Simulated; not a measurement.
Spin states of NiH2, started bent 150. Each multiplicity (1, 3, 5) was relaxed separately from this start (or a copy with other small noise):

```xyz
3

Ni    -0.0372     0.0113    -0.2898
H      1.5121    -0.0097     0.1667
H     -1.4749    -0.0016     0.1232
```

Charge 0. Energies are electronic, without zero-point terms. Only these multiplicities were tried. The multiplicity alone is fixed; the spatial state is the one that the search reached.

Task: What spin state does CAM-B3LYP/def2-TZVP (unrestricted) prefer here?

Result: Triplet < singlet < quintet. The triplet lies lowest; the singlet follows 1.1 kcal/mol above it (close enough that another functional may reverse it).

```csv
state,ΔE (kcal/mol),<S²>,point group,bonding,Hessian
singlet,1.1,0.00,C2v,"same bonds, bent, 83°",minimum
triplet,0.0,2.01,C2v,"same bonds, bent, 132°",minimum
quintet,76.5,6.01,C2v,"same bonds, bent, 57°, with the ligands H···H only 1.62 Å apart",minimum
```

- singlet: distances Ni1–H2 1.415 Å, Ni1–H3 1.416 Å; angles at Ni1 83°.
- triplet: distances Ni1–H2 1.533 Å, Ni1–H3 1.533 Å; angles at Ni1 132°.
- quintet: distances Ni1–H2 1.706 Å, Ni1–H3 1.706 Å; angles at Ni1 57°.
